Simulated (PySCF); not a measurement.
**Proton affinity (−ΔH): calculation against experiment**

Level of theory: ωB97X-D3(BJ)/def2-TZVP single points in PySCF, grid level 2; every species was optimised with PBE0-D3(BJ)/def2-SVP. Thermal corrections: PBE0-D3(BJ)/def2-SVP frequencies, unscaled, ideal gas at 298.15 K and 1 bar, quasi-RRHO entropy.

```tsv
molecule	computed / kJ/mol	measured / kJ/mol	difference
propyne, C#CC (C3H4)	763	748	15
2-fluorotoluene, Cc1ccccc1F (C7H7F)	794	773	20
methyl formate, COC=O (C2H4O2)	792	782	9
ethyl formate, CCOC=O (C3H6O2)	806	799	7
2,5-dihydrofuran, C1=CCOC1 (C4H6O)	816	823	-7
```

Measured values: NIST Chemistry WebBook, evaluated or the median of agreeing entries. Evaluated proton affinities, basicities and acidities carry uncertainties of about 8 kJ/mol, some more. Mean signed difference 8.7 kJ/mol, mean absolute 11.7 kJ/mol, over these rows.

Task: What do calculation and experiment give for propylene, `C=CC` (C3H6)?

Result: Computed 772 kJ/mol, measured 752 kJ/mol.

Differences come from unrounded values, so a last digit can differ from that of the printed terms.

Cost: 6 timed runs behind this (inputs of 7 to 15 atoms) took 98 s to 74 min of wall time each (median 5.7 min), on one thread of various AMD EPYC, Arm Neoverse and Intel Xeon processors. The hosts were shared with other jobs, which can slow a run.
